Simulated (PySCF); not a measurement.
**Finite-field polarisability of Bi²⁺ (bismuth, charge +2)**

[Xe] 4f14 5d10 6s2 6p1, 2P determinant. Calculation: PySCF 2.14, in aug-cc-pVTZ-DK3; the spin-free X2C one-electron Hamiltonian (Gaussian nucleus). Frozen: [Xe] 4f14 5d10. Energy changes in a uniform field (μhartree):

| axis | F (au) | HF | MP2 | CCSD | CCSD(T) |
| --- | --- | --- | --- | --- | --- |
| x | 0.0035 | -99.225 | -98.552 | -98.345 | -98.354 |
| x | 0.007 | -396.955 | -394.264 | -393.434 | -393.469 |
| y | 0.0033 | -99.997 | -99.731 | -99.894 | -99.915 |
| y | 0.0066 | -400.176 | -399.111 | -399.761 | -399.845 |

By symmetry the remaining axis equals x.

(1) Derive α along x at CCSD(T) from the two fields.

(2) And the mean polarisability at each level?

Spin-orbit coupling, absent here, splits the open shell strongly.

Results:

(1) With ΔE = −αF²/2 − γF⁴/24, α = −(16 ΔE(F) − ΔE(2F))/(6F²) = 16.06 bohr³.

(2) The components xx, yy, zz at CCSD(T) are 16.06, 18.35, 16.06, the third axis being equal by symmetry to one of the two computed. Means: HF 16.92, MP2 16.83, CCSD 16.82, CCSD(T) 16.82 bohr³.
